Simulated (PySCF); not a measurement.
In2(mu-Cl)2(F)4 (Cl2F4In2), SMILES [Cl][In]([F])[F].[F][In]([F])[Cl] (of the two monomers; the molecule is their bridged dimer), neutral, multiplicity 1.

Geometry optimised at B3LYP-D3(BJ)/def2-SVP. The isomer is the one that the SMILES or the coordinates give; other isomers of the formula were not compared. The def2 effective core potentials stand for the cores of In; spin–orbit coupling is left out.

Computed with C-PCM-B3LYP/def2-SVP (PySCF).

The values are the electrostatic part of the solvation free energy, E(continuum) − E(gas) at the gas-phase geometry, in a cavity of scaled van der Waals radii (PySCF's table); cavitation and dispersion terms are not included. A continuum can't describe solvent molecules that bind to the metal. In vacuum the orbital gap is 6.48 eV. The dipole moment in vacuum is 0.00 D.

### Question
Estimate the values in water (ε = 78.36), benzene (ε = 2.27), acetonitrile (ε = 35.69). (Estimate from the structure and the level; the computed values follow.)

### Answer

```tsv
solvent	ε	ΔG(elec) (kcal/mol)	dipole (D)	gap (eV)
water	78.36	-16.0	0.00	6.44
benzene	2.27	-8.7	0.00	6.47
acetonitrile	35.69	-15.7	0.00	6.45
```
